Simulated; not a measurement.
The numbers below are computed, except where a source is named.
Th+, configuration [Rn] 6d1 7s1 7p1 (not the ground configuration). Level of theory: scalar-relativistic Kohn-Sham, PBE, spin-polarised, spherical densities, finite nucleus; open shells are filled with parallel spins first (spin-orbit coupling, left out, can overturn this in heavy ions); Fermi nuclear charge, rms radius 5.7848 fm (a radial shooting solver on a logarithmic mesh with Libxc functionals).

Normalised radial functions P(r) = r R(r), r in bohr:

| r | 6d down | 7p up |
|---|---|---|
| 0.003305 | 0.0002 | 0.0050 |
| 0.005384 | 0.0006 | 0.0105 |
| 0.008701 | 0.0021 | 0.0208 |
| 0.01418 | 0.0072 | 0.0378 |
| 0.02291 | 0.0221 | 0.0565 |
| 0.03732 | 0.0590 | 0.0559 |
| 0.06079 | 0.1198 | 0.0012 |
| 0.09825 | 0.1428 | -0.0777 |
| 0.16 | -0.0010 | -0.0277 |
| 0.2587 | -0.2028 | 0.1152 |
| 0.4214 | -0.0171 | -0.0272 |
| 0.6809 | 0.3250 | -0.1637 |
| 1.109 | 0.0129 | 0.1707 |
| 1.807 | -0.5900 | 0.2031 |
| 2.92 | -0.6077 | -0.3324 |
| 4.758 | -0.2356 | -0.5286 |
| 7.689 | -0.0283 | -0.1917 |
| 12.53 | -0.0007 | -0.0140 |

6d down (empty): eigenvalue -9.693 eV, 3 radial nodes at r = 0.160, 0.430, 1.12 bohr, <r> = 2.74 bohr, 90 % of the charge inside 4.07 bohr. 7p up: eigenvalue -6.937 eV, 5 radial nodes at r = 0.0612, 0.174, 0.402, 0.901, 2.22 bohr, <r> = 4.65 bohr, 90 % of the charge inside 6.64 bohr.

The calculation behind this took 0.44 s of wall time on one thread (processor not recorded).
